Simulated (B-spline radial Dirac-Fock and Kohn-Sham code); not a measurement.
# Satellites and hypersatellites of the K lines of Np⁴⁺

System: the Np⁴⁺ ion, [Rn] 5f3.

Calculated with a radial finite-basis atomic code, using ΔSCF Dirac-Fock with Breit, self-energy and vacuum polarisation, finite nucleus, configuration average. Each two-hole energy is an average over J within one jj subconfiguration, not an observable level; in light atoms, where LS coupling holds, the j-resolved values are not observed lines, and for a K spectator the Kα1 hypersatellite is nearly forbidden. Electron correlation is not included.

Lines without a spectator: Kα2 (K-L2) 97063.0 eV, Kα1 (K-L3) 101054.0 eV, Kβ3 (K-M2) 113291.0 eV, Kβ1 (K-M3) 114221.1 eV. Shifts in eV with one spectator hole (a dash: not computed, or left out as unreliable):

```
spectator hole      Kα2      Kα1      Kβ3      Kβ1
        K (1s)  +1429.0  +1612.7  +1873.4  +1917.7
    L2 (2p1/2)   +203.0   +296.3        –   +507.9
    L3 (2p3/2)   +112.6   +138.8   +311.9        –
    M2 (3p1/2)        –    +51.2    +86.2   +103.5
    M3 (3p3/2)   +19.15        –    +59.2    +62.7
    M4 (3d3/2)    +5.38    +3.04        –        –
    M5 (3d5/2)    -1.07    +4.77        –        –
```
